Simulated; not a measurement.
Molecule: hydroxy(trimethoxy)silane, C$_{3}$H$_{10}$O$_{4}$Si (charge 0, singlet). SMILES: CO[Si](O)(OC)OC
Coordinates optimised at B3LYP-D3(BJ)/def2-TZVP:
```
Si
O 1 1.6299
C 2 1.4198 1 123.46
H 3 1.0896 2 107.94 1 177.13
H 3 1.0935 4 108.90 2 -120.89
H 3 1.0937 4 108.87 5 -118.06
O 1 1.6299 2 103.25 3 -179.31
C 7 1.4198 1 123.46 2 179.31
H 8 1.0896 7 107.94 1 -177.13
H 8 1.0935 9 108.90 7 120.89
H 8 1.0937 9 108.87 10 118.06
O 1 1.6309 2 112.57 3 -57.65
C 12 1.4194 1 123.11 2 -58.10
H 13 1.0896 12 107.97 1 -180.00
H 13 1.0937 14 108.87 12 121.01
H 13 1.0937 14 108.87 15 117.98
O 1 1.6383 2 113.09 3 58.13
H 17 0.9600 1 116.83 2 58.45
```

Wanted: vertical triplet-singlet gap (E(triplet) - E(singlet); each state is the SCF solution reached for its spin), in eV. Correlated levels leave the core frozen unless marked. Open shells are spin-unrestricted. Spin-orbit coupling is left out. Non-relativistic. 

| level | program | vertical triplet-singlet gap (eV) |
|---|---|---|
| HF/aug-cc-pV(T+d)Z | unnamed code | 6.89 |
| SVWN5/def2-TZVPD | unnamed code | 5.92 |
| PBE/def2-TZVPD | unnamed code | 5.96 |
| r2SCAN/def2-TZVPD | unnamed code | 6.45 |
| BHLYP/def2-TZVPD | unnamed code | 7.58 |
| CAM-B3LYP/def2-TZVPD | unnamed code | 7.40 |
| wB97M-V/def2-TZVPD | unnamed code | 7.64 |
| B2PLYP/def2-TZVPD | unnamed code | 7.49 |
| RI-MP2/aug-cc-pV(T+d)Z | unnamed code | 8.30 |
